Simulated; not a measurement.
Program: an electronic-structure code.

The input (input.yaml):

```yaml
crystal:
  lattice:
    - [7.418071, 0.0, 0.0]
    - [0.0, 7.418071, 0.0]
    - [0.0, 0.0, 7.418071]
  atoms:
    - { symbol: O, position: [0.6348432, 0.50027493, 0.70350006] }
    - { symbol: H, position: [0.76268709, 0.51069364, 0.69045105] }
    - { symbol: H, position: [0.57449642, 0.58086172, 0.62111956] }
    - { symbol: O, position: [0.42461826, 0.83045641, 0.63251357] }
    - { symbol: H, position: [0.40437328, 0.89539823, 0.52132604] }
    - { symbol: H, position: [0.36686454, 0.88363213, 0.73852544] }
    - { symbol: O, position: [0.25827382, 0.93897012, 0.9793395] }
    - { symbol: H, position: [0.34260073, 1.02400594, 0.92558282] }
    - { symbol: H, position: [0.14558912, 1.00609341, 0.96457046] }
    - { symbol: O, position: [0.81859866, 0.00247047, 0.44550852] }
    - { symbol: H, position: [0.9001148, 0.05110754, 0.34668148] }
    - { symbol: H, position: [0.77818652, -0.11527336, 0.39990183] }
    - { symbol: O, position: [0.48424628, 0.1556961, 0.79217522] }
    - { symbol: H, position: [0.53716961, 0.27919336, 0.77894428] }
    - { symbol: H, position: [0.56248722, 0.0881581, 0.72116566] }
    - { symbol: O, position: [0.73374539, 0.63995041, 0.25533085] }
    - { symbol: H, position: [0.63021834, 0.67851219, 0.18213324] }
    - { symbol: H, position: [0.68095608, 0.53439246, 0.31289047] }
    - { symbol: O, position: [0.27752216, 0.04990801, 0.35049295] }
    - { symbol: H, position: [0.39020451, 0.09254569, 0.39783397] }
    - { symbol: H, position: [0.31095086, -0.02371045, 0.2509439] }
    - { symbol: O, position: [0.5734934, 0.3028572, 0.37719103] }
    - { symbol: H, position: [0.67713383, 0.21975511, 0.38280526] }
    - { symbol: H, position: [0.58091789, 0.35837256, 0.49555786] }
    - { symbol: S, position: [0.14017831, 0.43050664, 0.8048204] }
    - { symbol: O, position: [0.0219319, 0.56363527, 0.7166168] }
    - { symbol: O, position: [0.05079029, 0.25679893, 0.87875414] }
basis:
  ecutwfc: 500.0
kpoints:
  mp_grid: { grid: [1, 1, 1] }
hamiltonian:
  xc: r2scan
scf:
  occupations: { method: fermi_dirac, width: 0.02 }
  lower_state_search: "off"
  max_iter: 69
md:
  timestep: 0.75
  n_steps: 20
  ensemble: nvt_langevin
  temperature: 1500.0
  initial_velocities: zero
  seed: 838635
  temperature_schedule: [{ n_steps: 500, end_temperature: 100.0 }]
```

Run as:

```bash
$ dft run input.yaml --threads 1 --pin off --max-ram 3072MiB --backend cpu --events-out ev --progress --plain --runs-dir out
```

Q: What does the program answer?

A: The program refused the input.

```
Error: invalid value for `md.temperature_schedule`: takes 500 steps (the sum of its n_steps), more than the run's md.n_steps: 20 — raise that, or shorten the schedule
```

Time and hardware: the r2SCAN dynamics run behind this (27 atoms in its input) lasted 0.14 s of wall time on one thread of Arm Neoverse V1, with a peak memory of 0.095 GiB. The host was shared, and the program was a development build.
